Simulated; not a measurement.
Minus the highest occupied eigenvalue as an estimate of the ionisation energy, Lr80+ to Lr99+. The LB94 potential has the -1/r tail that LDA and GGA lack but no energy functional. Method: Dirac Kohn-Sham, LB94 model potential, spin-unpolarised, spherical densities, finite nucleus; open shells fill j = l - 1/2 first; Fermi nuclear charge, rms radius 5.95 fm (estimated from 0.836 A^(1/3) + 0.57 fm); computed with a radial shooting solver on a logarithmic mesh with Libxc functionals.

| species | configuration | HOMO | -e(HOMO) (eV) | <r> (bohr) | IE, NIST (eV) | kind |
|---|---|---|---|---|---|---|
| Lr80+ | [Ar] 3d5 | 3d5/2 | 10896.2 | 0.115 | 10920 | theory |
| Lr81+ | [Ar] 3d4 | 3d3/2 | 11456.5 | 0.109 | 11470 | theory |
| Lr82+ | [Ar] 3d3 | 3d3/2 | 11672.0 | 0.109 | 11680 | theory |
| Lr83+ | [Ar] 3d2 | 3d3/2 | 11889.0 | 0.108 | 11910 | theory |
| Lr84+ | [Ar] 3d1 | 3d3/2 | 12107.4 | 0.107 | 12120 | theory |
| Lr85+ | [Ar] | 3p3/2 | 12722.6 | 0.126 | 12710 | theory |
| Lr86+ | [Ne] 3s2 3p5 | 3p3/2 | 12910.4 | 0.126 | 12890 | theory |
| Lr87+ | [Ne] 3s2 3p4 | 3p3/2 | 13099.2 | 0.126 | 13090 | theory |
| Lr88+ | [Ne] 3s2 3p3 | 3p3/2 | 13289.2 | 0.125 | 13300 | theory |
| Lr89+ | [Ne] 3s2 3p2 | 3p1/2 | 15413.9 | 0.107 | 15300 | theory |
| Lr90+ | [Ne] 3s2 3p1 | 3p1/2 | 15636.3 | 0.107 | 15600 | theory |
| Lr91+ | [Ne] 3s2 | 3s1/2 | 16113.6 | 0.115 | 16000 | theory |
| Lr92+ | [Ne] 3s1 | 3s1/2 | 16320.1 | 0.115 | 16200 | theory |
| Lr93+ | [Ne] | 2p3/2 | 32387 | 0.0482 | 32400 | theory |
| Lr94+ | [He] 2s2 2p5 | 2p3/2 | 32881 | 0.0480 | 32900 | theory |
| Lr95+ | [He] 2s2 2p4 | 2p3/2 | 33378 | 0.0478 | 33400 | theory |
| Lr96+ | [He] 2s2 2p3 | 2p3/2 | 33877 | 0.0476 | 33900 | theory |
| Lr97+ | [He] 2s2 2p2 | 2p1/2 | 41715 | 0.0361 | 41600 | theory |
| Lr98+ | [He] 2s2 2p1 | 2p1/2 | 42375 | 0.0359 | 42300 | theory |
| Lr99+ | [He] 2s2 | 2s1/2 | 43312 | 0.0454 | 43200 | theory |

Reference values: NIST Atomic Spectra Database (exp. = measured, semi-emp. = semi-empirical, theory = theoretical value adopted there). Spin polarisation and multiplet splitting are left out.

Beside tabulated values, note that spin-unpolarised runs miss the spin-polarisation part of the exchange energy of open shells.

Time and hardware: 20 timed runs behind this needed 0.04 to 0.1 s of wall time each (median 0.07 s), on one thread (processor not recorded).
